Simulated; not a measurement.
Isolated molecules relaxed with PBE0-D4/def2-TZVP; ΔE leaves out vibrations. CCSD(T)/CBS adds triple-zeta CCSD(T) − MP2 to the extrapolated MP2 energy (def2 sets, frozen cores). DFT in def2-TZVPP. HSE06 is defined as in plane-wave codes. def2 core potentials past Kr. For In outer-core shells are correlated without core-valence functions, which leaves a few kJ/mol of doubt a bond. One conformer a species, not always the lowest.

`CCB(C)F` + `FC(F)(F)C1=CC(C(F)(F)F)=[O+][In-]([F])([F])[O]1` → `C[B-]1(F)OC(C(F)(F)F)=CC(C(F)(F)F)=[O+]1` + `C[CH2][In]([F])[F]`  (redistribution)

`CCB(C)F`:

```xyz
13

C    -1.240    0.470   -1.491
C    -0.302    0.677   -0.310
B     0.324   -0.606    0.331
C     1.298   -0.611    1.555
F     0.010   -1.796   -0.194
H    -1.626    1.417   -1.874
H    -0.734   -0.040   -2.314
H    -2.096   -0.149   -1.213
H    -0.804    1.229    0.498
H     0.534    1.337   -0.585
H     2.234   -1.115    1.289
H     0.866   -1.199    2.372
H     1.536    0.384    1.935
```

`FC(F)(F)C1=CC(C(F)(F)F)=[O+][In-]([F])([F])[O]1`:

Z-matrix (Å, degrees):
```
C
F 1 1.328
F 1 1.330 2 108.3
F 1 1.329 2 108.7 3 -117.5
C 1 1.540 2 109.6 3 122.8
C 5 1.390 1 118.7 2 -120.5
O 5 1.258 1 112.5 2 59.5
C 6 1.390 5 123.6 1 -180.0
H 6 1.078 5 118.2 1 0.0
In 7 2.109 5 125.6 1 -180.0
O 8 1.258 6 128.8 5 -0.0
C 8 1.541 6 118.7 5 180.0
F 10 1.924 7 109.5 5 109.7
F 10 1.924 7 109.5 5 -109.8
F 12 1.328 8 109.6 6 120.5
F 12 1.330 8 112.3 6 0.0
F 12 1.329 8 109.6 6 -120.4
```

`C[B-]1(F)OC(C(F)(F)F)=CC(C(F)(F)F)=[O+]1`:

Cartesian coordinates in Å:
```
C -2.411 -1.451 -0.594
B -0.935 -1.255 -0.091
F -0.257 -2.343 0.379
O -0.878 -0.205 1.053
C 0.131 0.537 1.210
C 0.128 1.320 2.524
F 0.069 0.485 3.552
F 1.226 2.062 2.645
F -0.929 2.125 2.566
C 1.140 0.705 0.277
C 0.925 0.101 -0.950
C 1.844 0.378 -2.141
F 1.159 0.978 -3.109
F 2.336 -0.761 -2.612
F 2.859 1.165 -1.794
O -0.043 -0.664 -1.216
H -2.441 -2.171 -1.415
H -2.862 -0.520 -0.948
H -3.039 -1.843 0.210
H 1.978 1.357 0.454
```

`C[CH2][In]([F])[F]`:

Z-matrix (Å, degrees):
```
C
C 1 1.520
H 1 1.091 2 112.1
H 1 1.091 2 112.1 3 -120.8
H 1 1.094 2 110.2 3 119.6
In 2 2.137 1 114.1 3 60.4
H 2 1.092 1 112.1 3 -59.5
H 2 1.092 1 112.1 3 -179.7
F 6 1.945 2 128.6 1 -179.2
F 6 1.948 2 125.0 1 0.8
```

Is it downhill or uphill in electronic energy at CCSD(T)/CBS, and by how much? (An estimate is asked.)

The program gave: Downhill: ΔE = -0.10 eV.

What do these levels give: PBE-D4, revPBE-D4, HSE06-D4, r2SCANh, HSE06, HF/def2-TZVPP? (Best estimate.)

The calculation gave: PBE-D4 -0.33, revPBE-D4 -0.31, HSE06-D4 -0.26, r2SCANh -0.20, HSE06 -0.26, HF/def2-TZVPP 0.22 eV.

Largest T1 diagnostic among the species: 0.016.

In def2-TZVPP, CCSD(T) changes the Hartree–Fock value by −0.40 eV (the triples alone add −0.04 eV) and MP2 changes it by −0.47 eV. From BLYP to BHLYP (50 % exact exchange), in def2-TZVPP and without D4, ΔE moves by +0.15 eV.

Wall times of runs on species here (10 to 20 atoms): revPBE-D4/def2-TZVPP single point (4 runs), 1.6 to 3.9 s each on 4 to 11 threads, plus one NVIDIA H100 GPU for 2 of the runs; PBE-D4/def2-TZVPP single point (4 runs), 2 to 5 s each on 4 to 11 threads, plus one NVIDIA H100 GPU for 2 of the runs; PBE0-D4/def2-TZVPP single point (4 runs), 2.1 to 7 s each on 4 to 11 threads, plus one NVIDIA H100 GPU for 2 of the runs; PBE0-D4/def2-TZVP relaxation (4 runs), 37 to 65 s each on 4 to 11 threads, plus one NVIDIA H100 GPU for 2 of the runs; CCSD(T)/def2-TZVPP single point (4 runs), 96 s to 4.4 min each on 4 to 11 threads, plus one NVIDIA H100 GPU for 2 of the runs; PBE0-D4/def2-TZVP vibrational analysis (2 runs), 2.1 to 2.6 min each on 4 threads. They ran on various AMD EPYC, Arm Neoverse and Intel Xeon processors. The hosts were shared, so the times are rough. The program was a development build.
